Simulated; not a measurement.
The numbers below are computed, except where a source is named.
The uranium ion U3+, configuration [Xe] 4f14 5d10 5f3 6s1 6p6 6f1 (not the ground configuration).

Level of theory: scalar-relativistic Kohn-Sham, r2SCAN, spin-polarised, spherical densities, finite nucleus; open shells are filled with parallel spins first (spin-orbit coupling, left out, can overturn this in heavy ions); meta-GGA in the generalised Kohn-Sham scheme; Fermi nuclear charge, rms radius 5.8571 fm (a radial shooting solver on a logarithmic mesh with Libxc functionals).

Energy parts (eV):
total: -760860.35
kinetic: 893608.81
electron-nucleus: -1922141.34
Hartree: 280492.25
exchange-correlation: -12820.06

Orbitals (lengths in bohr, moments of r in powers of bohr; <r^-3> diverges for s and p1/2):
orbital  occ.  eigenvalue (eV)  <r^-3>      <r^2>
1s up       1        -116082.6       -  0.0002620
1s down     1        -116082.5       -  0.0002620
2s up       1        -21767.82       -   0.003912
2s down     1        -21767.79       -   0.003912
2p up       3        -18099.38   47520   0.003497
2p down     3        -18099.35   47520   0.003497
3s up       1        -5534.565       -    0.02502
3s down     1        -5534.098       -    0.02502
3p up       3        -4512.323   11550    0.02684
3p down     3        -4511.840   11550    0.02683
3d up       5        -3620.470    1280    0.02238
3d down     5        -3620.094    1280    0.02238
4s up       1        -1442.299       -     0.1156
4s down     1        -1441.976       -     0.1156
4p up       3        -1107.073    3035     0.1347
4p down     3        -1106.809    3034     0.1347
4d up       5        -767.0744   306.9     0.1473
4d down     5        -766.7674   306.8     0.1473
4f up       7        -407.3517   68.34     0.1474
4f down     7        -406.8629   68.34     0.1473
5s up       1        -346.0667       -     0.5011
5s down     1        -344.6078       -     0.4987
5p up       3        -243.0201   705.2     0.6360
5p down     3        -241.0165   712.2     0.6309
5d up       5        -132.9377   58.39     0.8871
5d down     5        -130.1582   59.44     0.8762
6s up       1         -80.0478       -      2.333
6s down     0         -76.2330       -      2.411
6p up       3         -53.4860   130.6      3.315
6p down     3         -50.8032   120.2      3.454
5f up       3         -33.9604   6.209      2.123
5f down     0         -30.5761   6.221      2.179
6f up       1         -11.2324  0.4406      24.75

The highest occupied level is 6f up at -11.232 eV. The configuration is held as typed, so some empty levels lie below it. Spin moment in Bohr magnetons: 5. Summed over all electrons, <r^2> = 72.41 bohr^2, which gives a Langevin (diamagnetic) susceptibility term of -57.4 x 10^-6 cm^3/mol. The spin density at the nucleus is 1431 e/bohr^3 (1s 6, 2s 2, 3s -9, 4s 14, 5s -41, 6s 1459). The density falls to 0.001 e/bohr^3 at r = 4.65 bohr.

Run on one thread of a shared host, so times are rough (Arm Neoverse N1): 0.39 s of CPU time, 0.39 s wall, 12 iterations on 2259 mesh points.
